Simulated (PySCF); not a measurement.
Isomers of C7H13NSi, mass 139.082 u with the commonest isotopes. Computed with PBE0/pcSseg-1 in PySCF (dipole) on a GFN2-xTB geometry, gas phase. One conformer each, none proved a minimum here; rigid rotors.

Question: Order these by dipole moment, smallest first.
A. `[CH3:1][C:2]#[C:3][C@@H:4]1[CH2:5][Si@H:6]1[N:7]([CH3:8])[CH3:9]` with C5–Si6–N7–C8 137°
B. `[CH3:1][C:2]#[C:3][C@@H:4]1[CH2:5][Si@@H:6]1[N:7]([CH3:8])[CH3:9]` with C5–Si6–N7–C8 -52°
C. `[CH3:1]/[N:2]=[CH:3]\[CH2:4]/[C:5]([CH3:6])=[C:7]1/[CH2:8][SiH2:9]1` with N2–C3–C4–C5 -168°, C3–C4–C5–C6 75°
D. `[CH2:1]=[C:2]([SiH2:3]/[N:4]=[CH:5]/[CH3:6])[CH:7]1[CH2:8][CH2:9]1` with C1–C2–Si3–N4 15°, C2–Si3–N4–C5 -122°, C1–C2–C7–C8 150°
E. `[CH:1]#[C:2][SiH2:3][N:4]([CH3:5])[CH2:6][CH2:7][CH:8]=[CH2:9]` with C2–Si3–N4–C5 77°, Si3–N4–C6–C7 82°, N4–C6–C7–C8 -174°, C6–C7–C8–C9 -117°

Answer: E (0.78 D), D (1.29 D), B (1.45 D), A (1.64 D), C (1.80 D).

Question: Order these by radius of gyration √(Σ m r²/M), smallest first.
A. `[CH3:1][C:2]#[C:3][C@@H:4]1[CH2:5][Si@H:6]1[N:7]([CH3:8])[CH3:9]` with C5–Si6–N7–C8 137°
B. `[CH:1]#[C:2][C@@H:3]1[CH2:4][Si@H:5]([NH2:6])[CH2:7][C@@H:8]1[CH3:9]` with C4–Si5–N6–H 61° and -164°, C2–C3–C4–Si5 -163°, C3–C4–Si5–N6 127°, C4–Si5–C7–C8 14°, Si5–C7–C8–C9 84°
C. `[CH3:1][C:2]#[C:3][C@@H:4]1[CH2:5][Si@@H:6]1[N:7]([CH3:8])[CH3:9]` with C5–Si6–N7–C8 -52°
D. `[CH3:1]/[N:2]=[CH:3]\[CH2:4]/[C:5]([CH3:6])=[C:7]1/[CH2:8][SiH2:9]1` with N2–C3–C4–C5 -168°, C3–C4–C5–C6 75°
E. `[CH2:1]=[C:2]([SiH2:3]/[N:4]=[CH:5]/[CH3:6])[CH:7]1[CH2:8][CH2:9]1` with C1–C2–Si3–N4 15°, C2–Si3–N4–C5 -122°, C1–C2–C7–C8 150°
F. `[CH:1]#[C:2][SiH2:3][N:4]([CH3:5])[CH2:6][CH2:7][CH:8]=[CH2:9]` with C2–Si3–N4–C5 77°, Si3–N4–C6–C7 82°, N4–C6–C7–C8 -174°, C6–C7–C8–C9 -117°
G. `[CH:1]#[C:2][C@@H:3]1[CH2:4][Si@@H:5]([NH2:6])[CH2:7][C@H:8]1[CH3:9]` with C4–Si5–N6–H -63° and 163°, C2–C3–C4–Si5 -159°, C3–C4–Si5–N6 -102°, C4–Si5–C7–C8 16°, Si5–C7–C8–C9 -162°
H. `[CH3:1][CH2:2][c:3]1[cH:4][c:5]([CH3:6])[n:7]([SiH3:8])[cH:9]1` with C1–C2–C3–C4 -75°

Answer: B (2.191 Å), G (2.273 Å), H (2.367 Å), C (2.437 Å), F (2.513 Å), E (2.557 Å), D (2.634 Å), A (2.685 Å).

Question: Order these by rotational constant B, smallest first.
A. `[CH:1]#[C:2][C@@H:3]1[CH2:4][Si@@H:5]([NH2:6])[CH2:7][C@H:8]1[CH3:9]` with C4–Si5–N6–H -63° and 163°, C2–C3–C4–Si5 -159°, C3–C4–Si5–N6 -102°, C4–Si5–C7–C8 16°, Si5–C7–C8–C9 -162°
B. `[CH3:1]/[N:2]=[CH:3]\[CH2:4]/[C:5]([CH3:6])=[C:7]1/[CH2:8][SiH2:9]1` with N2–C3–C4–C5 -168°, C3–C4–C5–C6 75°
C. `[CH3:1][CH2:2][c:3]1[cH:4][c:5]([CH3:6])[n:7]([SiH3:8])[cH:9]1` with C1–C2–C3–C4 -75°
D. `[CH:1]#[C:2][SiH2:3][N:4]([CH3:5])[CH2:6][CH2:7][CH:8]=[CH2:9]` with C2–Si3–N4–C5 77°, Si3–N4–C6–C7 82°, N4–C6–C7–C8 -174°, C6–C7–C8–C9 -117°
E. `[CH3:1][C:2]#[C:3][C@@H:4]1[CH2:5][Si@H:6]1[N:7]([CH3:8])[CH3:9]` with C5–Si6–N7–C8 137°

Answer: E (560.8 MHz), B (635.8 MHz), D (756.3 MHz), C (821.1 MHz), A (944.9 MHz).

```json
{"SMILES": "CC#C[C@@H]1C[Si@H]1N(C)C", "point group": "C1", "Ia (u·Å²)": "135.54", "Ib (u·Å²)": "901.20", "Ic (u·Å²)": "968.44", "κ": "-0.98", "μa (D)": "1.51", "μb (D)": "0.38", "μc (D)": "0.50"}
{"SMILES": "C/N=C\\C/C(C)=C1/C[SiH2]1", "point group": "C1", "Ia (u·Å²)": "203.59", "Ib (u·Å²)": "794.93", "Ic (u·Å²)": "930.76", "κ": "-0.90", "μa (D)": "0.85", "μb (D)": "0.30", "μc (D)": "1.56"}
{"SMILES": "C#C[C@@H]1C[Si@@H](N)C[C@H]1C", "point group": "C1", "Ia (u·Å²)": "218.16", "Ib (u·Å²)": "534.87", "Ic (u·Å²)": "683.57", "κ": "-0.74", "μa (D)": "1.87", "μb (D)": "0.11", "μc (D)": "0.01"}
{"SMILES": "C=C([SiH2]/N=C/C)C1CC1", "point group": "C1", "Ia (u·Å²)": "139.84", "Ib (u·Å²)": "799.53", "Ic (u·Å²)": "879.85", "κ": "-0.96", "μa (D)": "0.86", "μb (D)": "0.03", "μc (D)": "0.96"}
{"SMILES": "C#C[C@@H]1C[Si@H](N)C[C@@H]1C", "point group": "C1", "Ia (u·Å²)": "202.46", "Ib (u·Å²)": "538.50", "Ic (u·Å²)": "593.88", "κ": "-0.89", "μa (D)": "1.88", "μb (D)": "0.14", "μc (D)": "0.25"}
{"SMILES": "CCc1cc(C)n([SiH3])c1", "point group": "C1", "Ia (u·Å²)": "189.60", "Ib (u·Å²)": "615.53", "Ic (u·Å²)": "753.44", "κ": "-0.85", "μa (D)": "1.35", "μb (D)": "0.20", "μc (D)": "0.20"}
{"SMILES": "CC#C[C@@H]1C[Si@@H]1N(C)C", "point group": "C1", "Ia (u·Å²)": "241.09", "Ib (u·Å²)": "612.52", "Ic (u·Å²)": "798.61", "κ": "-0.74", "μa (D)": "0.82", "μb (D)": "1.12", "μc (D)": "0.43"}
{"SMILES": "C#C[SiH2]N(C)CCC=C", "point group": "C1", "Ia (u·Å²)": "272.51", "Ib (u·Å²)": "668.19", "Ic (u·Å²)": "815.36", "κ": "-0.78", "μa (D)": "0.40", "μb (D)": "0.01", "μc (D)": "0.67"}
```

Cost: 8 timed runs behind this (PBE0/pcSseg-1 NMR shielding; inputs of 22 atoms) took 87 s to 2.5 min of wall time each (median 1.8 min), on one thread of Arm Neoverse N1 or Intel Xeon at 2.5 GHz. The hosts were shared, so the times are rough.
